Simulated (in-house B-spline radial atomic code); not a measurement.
U5+: [Rn] 5f1

All numbers are computed (Dirac-Kohn-Sham HSE06, spherical fractional occupations; Fermi nucleus of rms radius 5.8571 fm) with a B-spline radial code for spherical atoms, not measured.

Z_r = [3n² - l(l+1)]/(2<r>); Z_e = n√(-2ε); the last column is Slater's effective charge. Values are occupation-weighted means over j. An effective charge above Z reflects the relativistic contraction of the inner shells.

```json
{"shell": "1s", "electrons": "2", "ε (eV)": "-115900", "<r> (bohr)": "0.01366", "Z_r": "109.81", "Z_e": "92.30", "Slater": "91.70"}
{"shell": "2s", "electrons": "2", "ε (eV)": "-21740", "<r> (bohr)": "0.05655", "Z_r": "106.10", "Z_e": "79.95", "Slater": "87.85"}
{"shell": "2p", "electrons": "6", "ε (eV)": "-18423", "<r> (bohr)": "0.0526", "Z_r": "95.06", "Z_e": "73.60", "Slater": "87.85"}
{"shell": "3s", "electrons": "2", "ε (eV)": "-5552.2", "<r> (bohr)": "0.1472", "Z_r": "91.73", "Z_e": "60.60", "Slater": "80.75"}
{"shell": "3p", "electrons": "6", "ε (eV)": "-4611.2", "<r> (bohr)": "0.1505", "Z_r": "83.06", "Z_e": "55.23", "Slater": "80.75"}
{"shell": "3d", "electrons": "10", "ε (eV)": "-3647", "<r> (bohr)": "0.1384", "Z_r": "75.89", "Z_e": "49.12", "Slater": "70.85"}
{"shell": "4s", "electrons": "2", "ε (eV)": "-1468.6", "<r> (bohr)": "0.32", "Z_r": "75.00", "Z_e": "41.56", "Slater": "64.25"}
{"shell": "4p", "electrons": "6", "ε (eV)": "-1155", "<r> (bohr)": "0.3424", "Z_r": "67.18", "Z_e": "36.85", "Slater": "64.25"}
{"shell": "4d", "electrons": "10", "ε (eV)": "-796.51", "<r> (bohr)": "0.3578", "Z_r": "58.69", "Z_e": "30.61", "Slater": "52.85"}
{"shell": "4f", "electrons": "14", "ε (eV)": "-436.9", "<r> (bohr)": "0.3548", "Z_r": "50.73", "Z_e": "22.67", "Slater": "41.45"}
{"shell": "5s", "electrons": "2", "ε (eV)": "-373.28", "<r> (bohr)": "0.6681", "Z_r": "56.13", "Z_e": "26.19", "Slater": "34.35"}
{"shell": "5p", "electrons": "6", "ε (eV)": "-274.03", "<r> (bohr)": "0.7456", "Z_r": "48.95", "Z_e": "22.44", "Slater": "34.35"}
{"shell": "5d", "electrons": "10", "ε (eV)": "-157.33", "<r> (bohr)": "0.8765", "Z_r": "39.36", "Z_e": "17.00", "Slater": "20.85"}
{"shell": "6s", "electrons": "2", "ε (eV)": "-101.09", "<r> (bohr)": "1.426", "Z_r": "37.86", "Z_e": "16.35", "Slater": "13.40"}
{"shell": "6p", "electrons": "6", "ε (eV)": "-73.837", "<r> (bohr)": "1.67", "Z_r": "31.73", "Z_e": "13.98", "Slater": "13.40"}
{"shell": "5f", "electrons": "1", "ε (eV)": "-52.964", "<r> (bohr)": "1.281", "Z_r": "24.59", "Z_e": "9.87", "Slater": "14.00"}
```

The least bound orbital is 5f7/2 at -52.53 eV, while the most diffuse is 6p3/2 (<r> = 1.728 bohr against 1.29 bohr): energy order and size order differ.

Spin-orbit splittings of the orbital energies (j = l + 1/2 above j = l - 1/2 when positive): 2p 3827 eV, 3p 884.1 eV, 3d 179.1 eV, 4p 231.3 eV, 4d 42.63 eV, 4f 11.07 eV, 5p 54.83 eV, 5d 8.297 eV, 6p 10.86 eV, 5f 1.003 eV.

For the 1s electron the small component carries 12.7 % of the norm, the zero-frequency Breit interaction raises the level by 511.1 eV, self-energy by 350.3 eV, and vacuum polarisation lowers it by 87.28 eV.

Caution: exact exchange at fractional occupations of open shells leaves self-interaction of up to several eV.

Time and hardware: the calculation behind this took 6 s of wall time on one thread (processor not recorded).
